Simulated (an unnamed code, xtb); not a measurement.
# CGeOS: which of two structures lies lower

Structure X: `S=[C]1[O][Ge]1`, a singlet. Structure Y: a triplet given by its coordinates. Both are isolated molecules in the gas phase, relaxed with PBE0-D3(BJ)/pcseg-1.

X (Å):

```xyz
4

C    -0.0580    0.2634   -0.3188
Ge   -1.2111   -0.0047    1.2539
O    -0.3094   -1.0211   -0.1224
S     0.8052    1.0610   -1.4246
```

Y (Å):

```tsv
atom	x (Å)	y (Å)	z (Å)
C	0.1801	0.3725	-2.1370
Ge	-0.8812	0.5746	-0.5111
O	0.7166	0.3198	-3.1511
S	0.6236	-0.5989	0.6332
```

Close contacts (Å): C1–Ge2 1.95, C1–O3 1.15, Ge2–S4 2.23.

Q: Estimate which is lower in electronic energy at CCSD(T)/def2-TZVPP, and by roughly how much.

A: The CCSD(T)/def2-TZVPP calculation puts structure X lower, by 18.7 kJ/mol.

Level by level:

```json
{"level": "HF/STO-3G", "geometry": "GFN2-xTB", "E(Y) − E(X) (kJ/mol)": "−51.5", "departure from the last row (kJ/mol)": "−70.3", "job, with rough time for the two": "single point, 2 s"}
{"level": "r2SCAN-D4/def2-SVP", "geometry": "GFN2-xTB", "E(Y) − E(X) (kJ/mol)": "−2.9", "departure from the last row (kJ/mol)": "−21.7", "job, with rough time for the two": "single point, 3.7 s"}
{"level": "PBE0-D3(BJ)/pcseg-1", "geometry": "PBE0-D3(BJ)/pcseg-1", "E(Y) − E(X) (kJ/mol)": "−2.4", "departure from the last row (kJ/mol)": "−21.1", "job, with rough time for the two": "optimisation, 42 s"}
{"level": "HF/def2-TZVPP", "geometry": "PBE0-D3(BJ)/pcseg-1", "E(Y) − E(X) (kJ/mol)": "−90.6", "departure from the last row (kJ/mol)": "−109.4", "job, with rough time for the two": "part of the CCSD(T) run"}
{"level": "MP2/def2-TZVPP", "geometry": "PBE0-D3(BJ)/pcseg-1", "E(Y) − E(X) (kJ/mol)": "+45.5", "departure from the last row (kJ/mol)": "+26.8", "job, with rough time for the two": "part of the CCSD(T) run"}
{"level": "CCSD(T)/def2-TZVPP", "geometry": "PBE0-D3(BJ)/pcseg-1", "E(Y) − E(X) (kJ/mol)": "+18.7", "departure from the last row (kJ/mol)": "", "job, with rough time for the two": "single point, 2.2 min"}
```

HF/STO-3G, r2SCAN-D4/def2-SVP, PBE0-D3(BJ)/pcseg-1, HF/def2-TZVPP put the two in the other order. The largest departure from CCSD(T)/def2-TZVPP is that of HF/def2-TZVPP, 109.4 kJ/mol. The triplet state of Y needn't be its ground state.

With harmonic frequencies from PBE0-D3(BJ)/pcseg-1 (ideal gas, rigid rotor, one conformer each, 298.15 K, 1 atm): on the last row, ΔE + ΔZPE = +16.5, ΔH = +18.7, ΔG = +10.1 kJ/mol.

The T1 diagnostic of structure X is large, so the coupled-cluster value is less sure. Open shells are spin-unrestricted. The correlated steps freeze 16 core orbitals; the filled d shell of Ge is correlated, in a basis made for valence electrons. ΔG holds the spin degeneracy. Programs: unnamed code, xtb 6.7.1; the last row on 1 thread of Intel(R) Xeon(R) Platinum 8488C (Sapphire Rapids) on a shared host.
